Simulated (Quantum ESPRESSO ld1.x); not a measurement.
At III, configuration [Hg] 6p3.

Method: scalar-relativistic Kohn-Sham, LDA (Slater exchange, Perdew-Wang correlation), spin-polarised, spherical densities, point nucleus; open shells are filled with parallel spins first; computed with ld1.x of Quantum ESPRESSO 7.5.

Energy parts (hartree):
| part | energy |
|---|---|
| total | -22854.920 |
| kinetic | 26121.938 |
| electron-nucleus | -57237.191 |
| Hartree | 8659.010 |
| exchange-correlation | -398.677 |

Orbitals (lengths in bohr, moments of r in powers of bohr; r(max) is where P^2 peaks):
\begin{tabular}{lrrrr}
orbital & occ. & eigenvalue (hartree) & <r^4> & r(max) \\ \hline
1s up & 1 & -3523.90 & 2.952e-07 & 0.0093 \\
1s down & 1 & -3523.90 & 2.952e-07 & 0.0093 \\
2s up & 1 & -639.470 & 0.00004197 & 0.054 \\
2s down & 1 & -639.469 & 0.00004197 & 0.054 \\
2p up & 3 & -544.007 & 0.00003572 & 0.045 \\
2p down & 3 & -544.005 & 0.00003572 & 0.045 \\
3s up & 1 & -156.544 & 0.001497 & 0.153 \\
3s down & 1 & -156.542 & 0.001497 & 0.153 \\
3p up & 3 & -129.474 & 0.001701 & 0.155 \\
3p down & 3 & -129.472 & 0.001701 & 0.155 \\
3d up & 5 & -103.132 & 0.001305 & 0.126 \\
3d down & 5 & -103.131 & 0.001305 & 0.126 \\
4s up & 1 & -37.3800 & 0.03191 & 0.344 \\
4s down & 1 & -37.3774 & 0.03191 & 0.344 \\
4p up & 3 & -28.5159 & 0.04325 & 0.364 \\
4p down & 3 & -28.5130 & 0.04324 & 0.364 \\
4d up & 5 & -18.6585 & 0.05671 & 0.370 \\
4d down & 5 & -18.6555 & 0.05670 & 0.370 \\
4f up & 7 & -7.86647 & 0.08091 & 0.328 \\
4f down & 7 & -7.86313 & 0.08084 & 0.328 \\
5s up & 1 & -7.56753 & 0.6871 & 0.736 \\
5s down & 1 & -7.56048 & 0.6858 & 0.736 \\
5p up & 3 & -5.00106 & 1.189 & 0.817 \\
5p down & 3 & -4.99290 & 1.180 & 0.817 \\
5d up & 5 & -2.16498 & 3.355 & 0.966 \\
5d down & 5 & -2.14773 & 3.229 & 0.966 \\
6s up & 1 & -1.40679 & 23.00 & 1.69 \\
6s down & 1 & -1.34266 & 22.62 & 1.68 \\
6p up & 3 & -0.88635 & 55.85 & 2.07 \\
6p down & 0 & -0.81426 & 59.36 & 2.07 \\
\end{tabular}

The highest occupied level is 6p up at -24.119 eV. For comparison, the ionisation energy in NIST's Atomic Spectra Database is 26.58 eV (semi-empirical). In exact Kohn-Sham theory the highest level is minus the ionisation energy, but local and semilocal functionals leave it too shallow, through self-interaction and a potential that decays too fast; potentials with the right tail come closer.

Beside tabulated values, note that scalar-relativistic runs lack spin-orbit coupling.

The calculation behind this took 0.98 s (wall time) on one thread (processor not recorded).
